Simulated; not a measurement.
Question: These are the eigenvalues of the occupied orbitals of an atom or ion with whole-number occupations (hartree). All-electron calculation, scalar-relativistic Kohn-Sham, r2SCAN, spin-polarised, spherical densities, finite nucleus; meta-GGA in the generalised Kohn-Sham scheme; Fermi nuclear charge, rms radius of each element as measured or else 0.836 A^(1/3) + 0.57 fm. Program: a radial shooting solver on a logarithmic mesh with Libxc functionals.

1s up: -3728.462
1s down: -3728.458
2s up: -684.1837
2s down: -684.1832
2p up: -578.6226
2p down: -578.6207
3s up: -170.0446
3s down: -170.0435
3p up: -140.1758
3p down: -140.1742
3d up: -111.9046
3d down: -111.9029
4s up: -42.21813
4s down: -42.21497
4p up: -32.40279
4p down: -32.39964
4d up: -21.69875
4d down: -21.69514
4f up: -10.10034
4f down: -10.09630
5s up: -9.31425
5s down: -9.30516
5p up: -6.41717
5p down: -6.41114
5d up: -3.18649
5d down: -3.17575
6s up: -2.06473
6s down: -1.98964
6p up: -1.39935
6p down: -1.31534

Which element is it, and in what charge state? The configuration may be excited. Open shells, if any, are filled with parallel spins first.

Answer: Z = 87, francium, charge +3: Fr3+ in [Hg] 6p4. The list shows which subshells hold electrons but not how many an open one holds; the 1s level, -3728.5 hartree, gives Z - s = 86.4 by -(Z - s)^2/2, which with screening and relativity narrows Z to a few neighbours, and the depths of the outer levels then fix element, charge and occupations together.

The run behind this took 0.29 s of wall time on one thread (processor not recorded).
